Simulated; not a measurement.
PBE against PBE0 for CH6F2Si2 (SMILES FC[SiH2][SiH2]F), multiplicity 1. Each level is taken at its own relaxed geometries (where no basis is named, def2-TZVP; DFT functionals carry a dispersion term only where D3 is named).

The structure compared is the lowest at PBE0 among those that both levels reach and that pass the checks made (modes over 15 cm⁻¹, clear bonding, no singlet with degenerate open orbitals and, where defined, T1 under 0.022 for singlets or 0.03 for open shells and <S²> within 0.1 of the pure value). Its geometry at PBE0:

```xyz
11

F     -2.7531     0.0954     0.9064
C     -1.5234     0.6045     0.5070
Si    -0.3196    -0.8083     0.1006
Si     1.7454     0.0607    -0.6041
F      2.3586     0.9963     0.5516
H     -1.1334     1.2311     1.3157
H     -1.6874     1.2465    -0.3649
H     -0.8729    -1.6342    -1.0075
H     -0.1350    -1.6669     1.3004
H      1.5983     0.8987    -1.8238
H      2.7224    -1.0239    -0.8814
```
Charge 0, spin multiplicity 1.

```
quantity                                                      PBE   PBE0  PBE − PBE0
----------------------------------------------------------  -----  -----  ----------
F.FC[SiH2][SiH] (C1) above FC[SiH2][SiH2]F (C1) (kcal/mol)   73.1   76.7        -3.6
mean C–H bond (Å)                                           1.103  1.095      +0.008
mean C–Si bond (Å)                                          1.912  1.900      +0.012
mean F–C bond (Å)                                           1.410  1.390      +0.020
mean F–Si bond (Å)                                          1.628  1.608      +0.020
mean Si–H bond (Å)                                          1.497  1.487      +0.010
mean Si–Si bond (Å)                                         2.358  2.349      +0.009
highest mode (cm⁻¹)                                          3010   3098         -89
harmonic zero-point energy (kcal/mol)                       40.53  41.99       -1.46
```

Energy differences are electronic, without zero-point terms. The ab initio and DFT runs are restricted. Only some starts were tried; other isomers or loose complexes may lie lower. Modes are matched by rank, not by symmetry. 

PBE0 is itself an approximate functional, so these are differences between two approximations. Differences are taken before rounding.
Bonds are judged by distance (1.2 times the sum of covalent radii, 1.32 for bridging hydrogen, 1.5 where pieces are held stiffly; atoms across a flat four-ring of two O, N, S or halogen bridges, and doubly bridged s-block atoms, are not joined).
